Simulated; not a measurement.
`C[SiH2][SiH2]F` + `C#C[SiH](F)F` → `C#C[SiH2][SiH2]C` + `F[SiH](F)F`  (redistribution)

Gas-phase electronic energies from the program, PBE0-D4/def2-TZVP geometries. CCSD(T)/CBS is the MP2 limit (def2-TZVPP, def2-QZVPP) plus CCSD(T) − MP2 in def2-TZVPP, frozen cores. DFT in def2-TZVPP. Each species was taken in one conformer, which may not be the lowest.

Is it downhill or uphill in electronic energy at CCSD(T)/CBS, and by how much? (Best estimate.)

Computed: Downhill: ΔE = -36.5 kJ/mol.

What do these levels give: PBE-D4, r2SCAN-D4, PBE0-D4, PBE0, MP2/def2-TZVPP, CCSD/def2-TZVPP? (Estimate.)

The program gave: PBE-D4 -34.8, r2SCAN-D4 -37.3, PBE0-D4 -36.8, PBE0 -35.0, MP2/def2-TZVPP -40.1, CCSD/def2-TZVPP -36.8 kJ/mol.

Largest T1 diagnostic among the species: 0.013.

In def2-TZVPP, CCSD(T) changes the Hartree–Fock value by −7.2 kJ/mol (the triples alone add −1.2 kJ/mol) and MP2 changes it by −9.2 kJ/mol.

Wall times of runs on species here: PBE0-D4/def2-TZVP vibrational analysis (3 runs), 37 to 95 s each. They ran on 2 to 4 threads of AMD EPYC 7B13 (where recorded). Some shared hosts; development build.
